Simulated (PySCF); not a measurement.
H6BP, charge +1, doublet, geometry from GFN2-xTB (a state made from the parent by changing its charge; the spin is typed, not shown lowest). Base run: PBE0/cc-pVDZ (PySCF).

Here is a job for PySCF.
```python
from pyscf import gto, scf, dft

mol = gto.Mole()
mol.atom = '''
    B     0.452468    1.031752    0.709243
    H     1.556634    1.120764    1.166773
    H     0.547867    1.946340   -0.053854
    H    -0.125136    0.998201    1.754775
    P    -0.199921   -0.436466   -0.303201
    H     0.470160   -0.696380   -1.479839
    H    -1.504052   -0.327519   -0.731364
    H    -0.208990   -1.653179    0.345310
'''
mol.basis = 'cc-pvdz'
mol.charge = 1
mol.spin = 1
mol.verbose = 4
mol.build()

mf = dft.UKS(mol)
mf.xc = 'pbe0'
mf.kernel()
```

Each row names what was changed in the base input (with any setting that the change needs).

```json
[
 {"change": "base", "ΔE vs base (µEh)": "0.0", "grid points": "92080", "electrons on the grid": "25.00000"},
 {"change": "grids.level = 4", "ΔE vs base (µEh)": "1.2", "grid points": "151432", "electrons on the grid": "25.00000"},
 {"change": "grids.level = 2", "ΔE vs base (µEh)": "0.3", "grid points": "55368", "electrons on the grid": "25.00000"},
 {"change": "grids.level = 5", "ΔE vs base (µEh)": "1.2", "grid points": "227992", "electrons on the grid": "25.00000"},
 {"change": "grids.level = 7", "ΔE vs base (µEh)": "1.1", "grid points": "474688", "electrons on the grid": "25.00000"},
 {"change": "grids.level = 0", "ΔE vs base (µEh)": "8410", "grid points": "6432", "electrons on the grid": "24.99714"},
 {"change": "grids.atom_grid = (30, 110)", "ΔE vs base (µEh)": "654", "grid points": "19744", "electrons on the grid": "24.99979"},
 {"change": "grids.prune = dft.gen_grid.treutler_prune", "ΔE vs base (µEh)": "3.2", "grid points": "80200", "electrons on the grid": "25.00000"},
 {"change": "grids.becke_scheme = stratmann", "ΔE vs base (µEh)": "0.8", "grid points": "92080", "electrons on the grid": "25.00000"},
 {"change": "grids.atom_grid = (150, 974)", "ΔE vs base (µEh)": "1.1", "grid points": "652408", "electrons on the grid": "25.00000"},
 {"change": "grids.radi_method = mura_knowles", "ΔE vs base (µEh)": "-0.1", "grid points": "87712", "electrons on the grid": "25.00001"}
]
```

Open shells are given as the SCF converged; they aren't shown to be the lowest states, and a large step between rows can be another state.
